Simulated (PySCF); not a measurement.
Gas-phase reaction: 2 GaCl + 3 Cl + H2O ⇌ 2 GaHCl2 + ClO

Computed with PySCF (xtb for GFN2) and rigid-rotor harmonic-oscillator thermochemistry at 1 bar. † marks an energy on the PBE0/def2-TZVP geometry and frequencies; other levels use their own. Open shells (unrestricted): Cl (multiplicity 2), ClO (multiplicity 2); the rest are closed-shell singlets. GFN2 has no spin-polarisation term. Spin-orbit splitting is ignored; it lowers the true energy and changes the entropy of Cl, ClO. Ga: all electrons, no relativistic terms. GaHCl2: computed as isolated molecules; such fragments, hydroxides, amides, oligomers or adducts are transient or little studied in the gas.

ωB97X-V/def2-TZVP† gives ΔH°(298 K) = -471 kJ.

**Question.** What do BLYP/def2-TZVP†, GFN2-xTB, PBE0/def2-QZVP† give?

**Answer.** BLYP/def2-TZVP†: -364 kJ; GFN2-xTB: -414 kJ; PBE0/def2-QZVP†: -441 kJ. For scale, ΔH°(298 K) is -471 kJ at this level, -440 kJ at ωB97M-V/def2-TZVP†, and runs from -602 to -357 kJ over the 14 levels computed.
